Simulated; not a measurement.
The numbers below are computed, except where a source is named.
Task: The radium ion Ra2+, [Rn]. Code: a radial shooting solver on a logarithmic mesh with Libxc functionals. Model: non-relativistic Kohn-Sham, LDA (Slater exchange, Perdew-Wang correlation), spin-polarised, spherical densities, point nucleus. Every spin shell is full or empty, so the densities are truly spherical. Functionals are evaluated on that one density, not self-consistently. Rank these exchange functionals by their error against the exact value of the orbitals, and give that value: LDA, PBEsol, PW86, WC, B86b, G96, TPSS, SCAN, r2SCAN.

Result: Exact: -401.012 hartree. From best to worst, with 100 (|E| - |E exact|)/|E exact| (equal figures are ties): SCAN +0.01, B86b -0.05, r2SCAN -0.23, G96 +0.43, PW86 -0.46, TPSS -0.49, WC -0.64, PBEsol -1.77, LDA -3.69.

Run time: the run behind this took 0.43 s (wall time) on one thread (processor not recorded).
